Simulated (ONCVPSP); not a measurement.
bromine (Br) ONCV: all-electron and pseudo phase curves

ONCVPSP 4.0.1 input, shortened (lines: element, Z, core and valence counts, functional; n l f; lmax; l rc ep ncon nbas qcut; lloc lpopt rc5 dvloc0; l nproj debl; icmod fcfact rcfact), PBE, scalar-relativistic:

```
  Br 35.00    5    3        4      upf
    1    0    2.00
    2    0    2.00
    2    1    6.00
    3    0    2.00
    3    1    6.00
    3    2   10.00
    4    0    2.00
    4    1    5.00
    3
    0    1.35    0.00    5    9    4.80
    1    1.25    0.00    4    8    5.80
    2    0.95    0.00    5    9   14.20
    3    1.10    0.34    4    7    9.40
    4    5    0.85    1.00
    0    2    1.50
    1    1    1.30
    2    2    3.30
    3    3    2.90
    0    0.00    0.00
```

The phase is arctan(r·R′/R) of the radial function R(r), unwrapped; energies in Ha, scanned from -4 to 5 Ha. A pole is an energy at which the radial function vanishes at the test radius. The pseudo phase is shifted by a multiple of π to meet the all-electron one at the reference energy, and phase errors are pseudo minus all-electron; the curves can meet again beyond the range given. Levels narrower than the energy grid can be missing from the lists of poles. Where the grid stepped over a known ghost or core level, its pole and its step of π were put in at the level’s energy.

Problem. For each channel, where are the poles, and over which energies does the pseudopotential scatter like the atom?

Solution.

| channel | radius (bohr) | reference energy (Ha) | poles, all-electron | poles, pseudo | unbroken range about the reference energy with phases within 0.05 rad | phase error 1 Ha above the reference energy (rad) |
| --- | --- | --- | --- | --- | --- | --- |
| s | 1.37 | -0.74 | 3.95 | -1.06, 4.00 | above -1.0 | +0.000 |
| p | 1.27 | -0.29 | none | 1.37 | -2.1 to 0.3 | -0.137 |
| d | 0.97 | -2.45 | -1.26 | -1.26 | the whole range | +0.000 |
| f | 1.11 | 0.34 | none | -1.50 | above -1.5 | +0.000 |

Note: ghosts flagged at negative energy: s at -28.8 eV, f at -40.7 eV; no localised positive-energy state flagged. A true bound ghost makes a file unfit for plane-wave use.

Phases in the f channel:

```csv
E (Ha),all-electron,pseudo
-3.98,1.240,4.381
-3.50,1.224,4.365
-3.02,1.205,4.346
-2.54,1.184,4.325
-2.06,1.159,4.301
-1.58,1.130,4.274
-1.10,1.095,1.095
-0.62,1.054,1.054
-0.14,1.002,1.002
0.34,0.937,0.937
0.82,0.852,0.852
1.30,0.741,0.741
1.78,0.591,0.591
2.26,0.388,0.388
2.74,0.125,0.125
3.22,-0.180,-0.180
3.70,-0.479,-0.479
4.18,-0.730,-0.730
4.66,-0.921,-0.921
```

Cost: the ONCVPSP run behind this took 5.9 s on one thread (processor not recorded).
